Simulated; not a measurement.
`F[SiH2]O[SiH2]Cl` + `[CH3][Zn][CH2]O` → `[CH3][Zn][SiH2]Cl` + `OCO[SiH2]F`  (redistribution)

Calculated with an electronic-structure code (gas phase, PBE0-D4/def2-TZVP geometries, no zero-point term in ΔE). CBS: MP2 limit from def2 TZ/QZ plus the TZ coupled-cluster correction, frozen cores. Functionals use def2-TZVPP. Scalar relativity is left out up to krypton. One conformer a species, not always the lowest.

`F[SiH2]O[SiH2]Cl`:

Cartesian coordinates in Å:
```
F 1.361 -1.374 1.464
Si 0.820 -1.341 -0.034
O 0.347 0.170 -0.397
Si -0.666 1.409 -0.111
Cl -2.464 0.698 0.571
H -0.324 -2.273 -0.116
H 1.937 -1.697 -0.929
H -0.104 2.289 0.933
H -0.907 2.119 -1.382
```

`[CH3][Zn][CH2]O`:

Cartesian coordinates in Å:
```
C -0.919 1.468 1.379
Zn 0.064 0.299 0.176
C 1.028 -0.939 -1.023
O 0.372 -2.206 -1.177
H -1.883 1.031 1.653
H -1.111 2.439 0.915
H -0.357 1.642 2.301
H 1.997 -1.169 -0.571
H 1.259 -0.500 -2.003
H -0.450 -2.065 -1.650
```

`[CH3][Zn][SiH2]Cl`:

Cartesian coordinates in Å:
```
C -1.041 0.643 1.857
Zn -0.184 0.139 0.182
Si 0.897 -0.512 -1.840
Cl 2.340 -1.944 -1.379
H -2.128 0.568 1.777
H -0.791 1.672 2.128
H -0.715 -0.010 2.671
H 0.003 -1.141 -2.852
H 1.618 0.585 -2.544
```

`OCO[SiH2]F`:

Cartesian coordinates in Å:
```
O 1.372 -0.215 1.044
C 0.176 0.486 1.143
O -0.422 0.722 -0.107
Si -0.655 -0.395 -1.276
F -1.468 -1.638 -0.692
H 2.035 0.354 0.642
H -0.483 -0.127 1.762
H 0.313 1.468 1.607
H -1.480 0.273 -2.301
H 0.611 -0.928 -1.823
```

| level | ΔE (kJ/mol) |
| --- | --- |
| PBE-D4 | 84.9 |
| B2PLYP | 105.8 |
| HF/def2-TZVPP | 98.6 |
| SCS-MP2/def2-TZVPP | 113.5 |

(1) What does CCSD(T)/CBS give? (Estimate.)

Largest T1 diagnostic among the species: 0.013.

## Answers

(1) The program gave: +106.8 kJ/mol. The listed levels differ from it by -21.9, -1.0, -8.2, 6.7 kJ/mol.

In def2-TZVPP, CCSD(T) changes the Hartree–Fock value by +5.4 kJ/mol (the triples alone add −0.4 kJ/mol) and MP2 by +17.6 kJ/mol.

Wall times of runs on species here (9 to 10 atoms): PBE-D4/def2-TZVPP single point (4 runs), 2 to 3.9 s each; PBE0-D4/def2-TZVPP single point (4 runs), 2.2 to 5 s each; PBE0-D4/def2-TZVP relaxation (4 runs), 20 s to 2.4 min each; PBE0-D4/def2-TZVP vibrational analysis (2 runs), 2.1 to 3.2 min each; CCSD(T)/def2-TZVPP single point (2 runs), 2 to 3.5 min each. They ran on 4 threads of various AMD EPYC and Arm Neoverse processors. The hosts were shared, and the program was a development build.
